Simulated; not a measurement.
C6H16FeN6S2²⁺, that is cis-[Fe(NCS)2(en)2]+ with one electron fewer. The state is a quintet with charge 2. Geometry r2SCAN-D4/def2-SVP, that of the charge +1 sextet; atoms count from 1.

```xyz
31

Fe   -0.1520    0.4880    0.3393
N    -1.6726    0.6770    1.4925
C    -2.5851    0.8222    2.2650
S    -3.7929    1.0044    3.2744
N     0.7901    2.1528    0.4767
C     1.3175    3.2323    0.5597
S     2.0232    4.6472    0.6662
N    -1.1515   -1.4653   -0.3315
C    -2.2778   -1.0784   -1.2075
C    -1.7952   -0.0541   -2.2198
N    -1.2169    1.0915   -1.4962
H    -0.5761   -2.1700   -0.7999
H    -1.5156   -1.9124    0.5131
H    -2.7303   -1.9433   -1.7217
H    -3.0560   -0.6311   -0.5683
H    -1.0063   -0.4909   -2.8565
H    -2.6215    0.2402   -2.8894
H    -1.9591    1.6846   -1.1110
H    -0.6741    1.6978   -2.1149
N     1.0478   -0.5478    1.8741
C     2.2057   -1.2591    1.3050
C     2.7550   -0.4483    0.1441
N     1.6795   -0.2244   -0.8452
H     1.3587    0.2408    2.4506
H     0.5026   -1.1463    2.4983
H     2.9979   -1.4447    2.0503
H     1.8610   -2.2460    0.9504
H     3.0847    0.5396    0.5038
H     3.6345   -0.9505   -0.2935
H     1.5819   -1.0500   -1.4420
H     1.9430    0.5444   -1.4659
```

Single mean-field runs in def2-TZVP are fitted with def2-universal-jkfit. The charge 2 quintet is spin-contaminated (final ⟨S²⟩ up to 7.01, 6.00 for a pure state).

Problem. Estimate the Mulliken populations of the heavy atoms from the PBE0/def2-TZVP orbitals of the program.

Solution. 
```json
{"atom": "Fe1", "charge (e)": "0.38", "spin (α − β)": "4.31", "d electrons": "6.08"}
{"atom": "N2", "charge (e)": "-0.13", "spin (α − β)": "-0.14", "d electrons": "–"}
{"atom": "C3", "charge (e)": "0.15", "spin (α − β)": "0.11", "d electrons": "–"}
{"atom": "S4", "charge (e)": "0.15", "spin (α − β)": "-0.30", "d electrons": "–"}
{"atom": "N5", "charge (e)": "-0.13", "spin (α − β)": "-0.14", "d electrons": "–"}
{"atom": "C6", "charge (e)": "0.15", "spin (α − β)": "0.11", "d electrons": "–"}
{"atom": "S7", "charge (e)": "0.15", "spin (α − β)": "-0.30", "d electrons": "–"}
{"atom": "N8", "charge (e)": "-0.46", "spin (α − β)": "0.07", "d electrons": "–"}
{"atom": "C9", "charge (e)": "-0.19", "spin (α − β)": "0.00", "d electrons": "–"}
{"atom": "C10", "charge (e)": "-0.20", "spin (α − β)": "0.00", "d electrons": "–"}
{"atom": "N11", "charge (e)": "-0.41", "spin (α − β)": "0.09", "d electrons": "–"}
{"atom": "N20", "charge (e)": "-0.41", "spin (α − β)": "0.09", "d electrons": "–"}
{"atom": "C21", "charge (e)": "-0.20", "spin (α − β)": "0.00", "d electrons": "–"}
{"atom": "C22", "charge (e)": "-0.19", "spin (α − β)": "0.00", "d electrons": "–"}
{"atom": "N23", "charge (e)": "-0.46", "spin (α − β)": "0.07", "d electrons": "–"}
```
Mulliken values depend strongly on the basis.

Problem. Where does the spin sit?

Solution. Summed by element: Fe 4.31, N 0.05, C 0.23, S -0.60, H 0.01, of 4 unpaired in all. Largest on single atoms: Fe1 4.31, S7 -0.30, S4 -0.30.

Problem. And the Mayer bond orders between heavy atoms (over 0.3)?

Solution. Fe1–N2 0.85 (1.92 Å); Fe1–N5 0.85 (1.92 Å); Fe1–N8 0.43 (2.29 Å); Fe1–N11 0.51 (2.21 Å); Fe1–N20 0.51 (2.21 Å); Fe1–N23 0.43 (2.29 Å); N2–C3 2.06 (1.20 Å); C3–S4 1.91 (1.58 Å); N5–C6 2.06 (1.20 Å); C6–S7 1.91 (1.58 Å); N8–C9 0.92 (1.48 Å); C9–C10 1.01 (1.52 Å); C10–N11 0.95 (1.47 Å); N20–C21 0.95 (1.47 Å); C21–C22 1.01 (1.52 Å); C22–N23 0.92 (1.48 Å).
